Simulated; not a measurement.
Am13+, configuration [Hg] 6p2. All-electron calculation, scalar-relativistic Kohn-Sham, PBE, spin-polarised, spherical densities, finite nucleus; open shells are filled with parallel spins first (spin-orbit coupling, left out, can overturn this in heavy ions); Fermi nuclear charge, rms radius 5.9048 fm. Program: a radial shooting solver on a logarithmic mesh with Libxc functionals.

Unscreened Slater integrals over Kohn-Sham orbitals (eV). They are taken over the spin-up orbitals.

integral    value
F0(6p,6p)  17.995
F2(6p,6p)  9.9197
F0(6p,6s)  18.984
G1(6p,6s)  12.212
F0(6p,5d)  21.291
F2(6p,5d)  8.1371
G1(6p,5d)  2.4005
G3(6p,5d)  2.4111
F0(6p,5p)  21.793
F2(6p,5p)  7.3911
G0(6p,5p)  1.3721
G2(6p,5p)  1.9201
F0(6s,6s)  20.278
F0(6s,5d)  23.381
G2(6s,5d)  4.1333
F0(6s,5p)  24.013
G1(6s,5p)  2.4164
F0(5d,5d)  30.978
F2(5d,5d)  16.504
F4(5d,5d)  11.323
F0(5d,5p)  32.822
F2(5d,5p)  17.304
G1(5d,5p)  21.672
G3(5d,5p)  13.740
F0(5p,5p)  35.159
F2(5p,5p)  18.993

Derived for the open shells (J is the average intra-shell exchange parameter used in DFT+U). 6p: J = F2/5 = 1.984 eV.

Cost: the run behind this took 0.31 s on one thread (processor not recorded).
